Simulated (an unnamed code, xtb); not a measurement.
One start relaxed at several levels (xtb for GFN2-xTB, else the unnamed code in def2-TZVP; the unnamed code runs restricted): C4H12Si (intended: SMILES CC[C@@H](C)[SiH3]), bond C4-H13 stretched by 0.5 A.

```xyz
17

C     -0.9637    -1.5610     1.1595
C     -0.9793    -0.4377     0.1223
C      0.2849     0.4427     0.1781
C      1.5422    -0.3169    -0.2606
Si     0.0526     1.9530    -0.9214
H     -0.7754    -1.1512     2.1745
H     -0.1873    -2.3143     0.9130
H     -1.9491    -2.0730     1.1632
H     -1.8733     0.1926     0.3252
H     -1.0979    -0.8776    -0.8923
H      0.4317     0.8143     1.2155
H      2.4195     0.3649    -0.2725
H      1.3480    -0.9413    -1.7334
H      1.7716    -1.1354     0.4521
H      1.2445     2.8099    -0.8376
H     -1.1246     2.7109    -0.4724
H     -0.1441     1.5202    -2.3130
```
Charge 0, spin multiplicity 1.

Bonds are judged by distance (1.2 times the sum of covalent radii, 1.32 for bridging hydrogen, 1.5 where pieces are held stiffly; atoms across a flat four-ring of two O, N, S or halogen bridges, and doubly bridged s-block atoms, are not joined).

```csv
level,first stationary point,lowering from it (kcal/mol),final structure,point group,C–C bonds (Å),C–Si bonds (Å),C–H bonds (Å),lowest mode (cm⁻¹),"rough cost (core-s, shared machine)"
GFN2-xTB,minimum,0.0,same bonds,C1,1.526 to 1.532,1.910,1.087 to 1.097,75,-
PBE,minimum,0.0,same bonds,C1,1.532 to 1.543,1.898,1.099 to 1.107,83,700
PBE0,minimum,0.0,same bonds,C1,…,…,…,84,1000
```

### Question
Estimate the withheld PBE0 entries.

### Answer

- PBE0, C–C bonds (Å): 1.522 to 1.533
- PBE0, C–Si bonds (Å): 1.885
- PBE0, C–H bonds (Å): 1.092 to 1.099

GFN2-xTB: Another start of this set ends 0.48 kcal/mol lower at this level (same bonds; that end against this one: another conformation, C–C–C–C torsions 174° against 66°; C1).
PBE, PBE0: Another start of this set ends 10.6 kcal/mol lower at this level (C[SiH2]C(C)C; C1).
